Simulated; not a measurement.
Hs2+, configuration [Rn] 5f14 6d5 7s1. All-electron calculation, Dirac Kohn-Sham, PBE, spin-unpolarised, spherical densities, finite nucleus; open shells fill j = l - 1/2 first; Fermi nuclear charge, rms radius 5.97 fm (estimated from 0.836 A^(1/3) + 0.57 fm). Program: a radial shooting solver on a logarithmic mesh with Libxc functionals. Some entries of the table are withheld. Estimate them.

orbital,occ.,eigenvalue (eV),<r> (bohr),<1/r> (bohr^-1)
1s1/2,2,-173491.4,0.01052,169.8
2s1/2,2,-34640.48,0.04319,44.90
2p1/2,2,-33691.69,0.03386,45.29
2p3/2,4,-24859.75,0.04655,27.52
3s1/2,2,-9191.482,0.1139,15.89
3p1/2,2,-8732.751,0.1056,15.89
3p3/2,4,-6615.563,0.1282,11.16
3d3/2,4,-5895.723,0.1095,11.06
3d5/2,6,-5517.448,0.1158,10.30
4s1/2,2,-2576.979,0.2447,6.783
4p1/2,2,-2355.523,0.2404,6.698
4p3/2,4,-1761.462,0.2822,5.086
4d3/2,4,(1),0.2741,4.917
4d5/2,6,(2),0.2855,4.647
4f5/2,6,-860.5726,0.2655,4.427
4f7/2,8,-831.7343,0.2708,4.326
5s1/2,2,-651.7018,0.4883,3.118
5p1/2,2,-555.0747,0.4981,3.013
5p3/2,4,-390.5175,0.5824,2.387
5d3/2,4,-249.5295,0.6225,2.177
5d5/2,6,-225.7760,0.6490,2.066
6s1/2,2,-122.2187,1.029,1.346
6p1/2,2,-89.7351,1.112,1.229
5f5/2,6,-63.2860,0.7932,1.649
6p3/2,4,-59.2120,1.358,0.9601
5f7/2,8,-58.7967,0.8138,1.604
6d3/2,4,-23.9004,1.839,0.6971
7s1/2,1,-23.4992,2.514,0.5074
6d5/2,1,-21.6727,1.958,0.6509
7p1/2,0,(3),2.960,0.4265
7p3/2,0,(4),3.570,0.3486

Answer. 
(1) 4d3/2 eigenvalue (eV): -1415.393
(2) 4d5/2 eigenvalue (eV): -1315.779
(3) 7p1/2 eigenvalue (eV): -16.6665
(4) 7p3/2 eigenvalue (eV): -13.1110

The calculation behind this needed 0.2 s (wall time) on one thread of AMD EPYC 7R43. The host was shared with other jobs, which can slow a run.
